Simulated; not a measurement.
Reactions of C6H8, SMILES `C=C(C)C#CC`.

Computed with an electronic-structure code on PBE0-D4/def2-TZVP structures; ΔE is electronic, products minus reactants. CBS: MP2 limit from def2 TZ/QZ plus the TZ coupled-cluster correction, frozen cores. This one scheme is used for every species. Functionals use def2-TZVPP. B3LYP here is the variant with VWN-RPA as its local correlation; programs differ in this. For Ge outer-core shells are correlated without core-valence functions, which leaves a few kJ/mol of doubt a bond. Scalar relativity is left out up to krypton. One conformer a species, not always the lowest.

```
                                                                            reaction  r2SCAN-D4 (eV)  B3LYP-D4 (eV)  CCSD(T)/CBS(def2) (eV)
                                 `C=C(C)C#CC` + `[AlH3]` → `C=[C](C)[AlH2]` + `C#CC`           -0.02          -0.03                   -0.10
                                                         `C=C(C)C#CC` → `C1=CCCC=C1`           -1.18          -1.08                   -1.18
                           `C=C(C)C#CC` + `B1N[SiH2]1` → `CN1B[SiH2]1` + `C#CC(=C)C`            0.47           0.43                    0.42
                                   `C=C(C)C#CC` + `[SiH3]S` → `CC#CS[SiH3]` + `C=CC`            0.35           0.34                    0.36
                                         `C=C(C)C#CC` + `OC=S` → `CC#COC=S` + `C=CC`            1.14           1.09                    1.15
                                            `C=C(C)C#CC` + HCl → `C=C(C)Cl` + `C#CC`            0.47           0.47                    0.44
`C=C(C)C#CC` + `[OH][Ge]([OH])([Cl])[Cl]` → `C[O][Ge]([OH])([Cl])[Cl]` + `C#CC(=C)C`            0.82           0.75                    0.76
```

Largest T1 diagnostic: 0.018, for `OC=S`.

Wall-clock times of runs on species here (2 to 14 atoms): PBE0-D4/def2-TZVPP single point (17 runs), 0.2 to 6.5 s each on 2 to 4 threads, plus one NVIDIA H100 GPU for one of the runs; PBE0-D4/def2-TZVP vibrational analysis (13 runs), 1.5 s to 4.7 min each on 2 to 4 threads. They ran on various AMD EPYC, Arm Neoverse and Intel Xeon processors (where recorded). Some hosts and some GPUs were shared with other jobs. The program was a development build.
